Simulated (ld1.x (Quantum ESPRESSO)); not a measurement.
**Building the TM potential for bromine (Br) (PBE, scalar-relativistic).**

- Element: bromine (Br)
- Generator: ld1.x (Quantum ESPRESSO) 7.5
- Type: norm-conserving Troullier–Martins (Kleinman–Bylander form)
- Functional: PBE
- Relativity: scalar-relativistic
- Frozen core: [Ar]
- Valence charge: 17
- Reference configuration: 3d10 4s2 4p4.5 (charge +0.5)
- Partial waves: 4p (bound): rc 1.55 bohr; 3d (bound): rc 0.95 bohr; 4s (bound): rc 1.15 bohr
- Local potential: the s channel
- Core correction: none

All-electron outer shells of the reference configuration (PBE, scalar-relativistic, ld1.x):

| shell | level (eV) | outermost node (bohr) | outermost maximum (bohr) |
| --- | --- | --- | --- |
| 3p | -178.86 | 0.21 | 0.48 |
| 3d | -72.09 | – | 0.43 |
| 4s | -25.09 | 0.67 | 1.41 |
| 4p | -12.50 | 0.70 | 1.64 |

Question: Does the generator finish with these settings?

Answer: No. ld1.x (Quantum ESPRESSO) 7.5 stopped with "run_pseudo: Errors in PS-KS equation": the pseudo-atom solver did not find the valence states with the expected number of nodes, which is the usual sign of a ghost state. Before that it printed "Warning: n=3, l=2 expected 0 nodes, found 1".

Time and hardware: the run behind this lasted 0.79 s of wall time on one thread (processor not recorded).
